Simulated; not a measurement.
The structure below was handed to an optimiser as a first guess. H8O3Si3 (intended: SMILES O[SiH](O)[Si@H](O)[SiH3]), all coordinates scaled by 1.40.

```xyz
14

O     -2.0479    -1.9924     1.9373
Si    -1.9566    -0.8471    -0.1731
O     -4.0059     0.3572    -0.5245
Si     0.4461     1.1544    -0.1739
O      0.5421     2.2966    -2.2852
Si     3.0968    -0.4389     0.2694
H     -0.8886    -2.7519     1.9739
H     -1.6984    -2.2161    -1.6887
H     -4.0887     1.2310     0.5488
H      0.2026     2.5229     1.3446
H     -0.6199     3.0518    -2.3271
H      3.0036    -1.4218     2.0757
H      3.3255    -1.8111    -1.2477
H      4.6892     0.8654     0.2706
```
Charge 0, spin multiplicity 1.

Level of theory: B3LYP (VWN5)/def2-TZVP, restricted.

After 28 energy evaluations the energy has fallen by 22.81 eV and the intended bonds are there. Against the start: All the bonds are newly counted as such, among them O1–Si2 (2.40 → 1.66 Å), O1–H7 (1.39 → 0.96 Å), Si2–O3 (2.40 → 1.65 Å), Si2–Si4 (3.13 → 2.37 Å), Si2–H8 (2.06 → 1.48 Å), O3–H9 (1.39 → 0.96 Å), Si4–O5 (2.40 → 1.67 Å), Si4–Si6 (3.12 → 2.35 Å). The end point (C1): minimum.

Final geometry:
Bond lengths (Å): O1–Si2 1.656, O1–H7 0.960, Si2–O3 1.650, Si2–Si4 2.373, Si2–H8 1.482, O3–H9 0.962, Si4–O5 1.668, Si4–Si6 2.354, Si4–H10 1.496, O5–H11 0.961, Si6–H12 1.489, Si6–H13 1.484, Si6–H14 1.483; angles (°): Si2–O1–H7 119.9, O1–Si2–O3 107.3, O1–Si2–Si4 110.4, O1–Si2–H8 111.7, O3–Si2–Si4 111.4, O3–Si2–H8 103.8, Si4–Si2–H8 112.0, Si2–O3–H9 117.8, Si2–Si4–O5 111.9, Si2–Si4–Si6 113.1, Si2–Si4–H10 107.0, O5–Si4–Si6 106.5, O5–Si4–H10 110.8, Si6–Si4–H10 107.5, Si4–O5–H11 118.0, Si4–Si6–H12 107.9, Si4–Si6–H13 111.3, Si4–Si6–H14 112.4, H12–Si6–H13 107.8, H12–Si6–H14 108.2, H13–Si6–H14 109.0.

Bonds are judged by distance (1.2 times the sum of covalent radii, 1.32 for bridging hydrogen, 1.5 where pieces are held stiffly; atoms across a flat four-ring of two O, N, S or halogen bridges, and doubly bridged s-block atoms, are not joined).
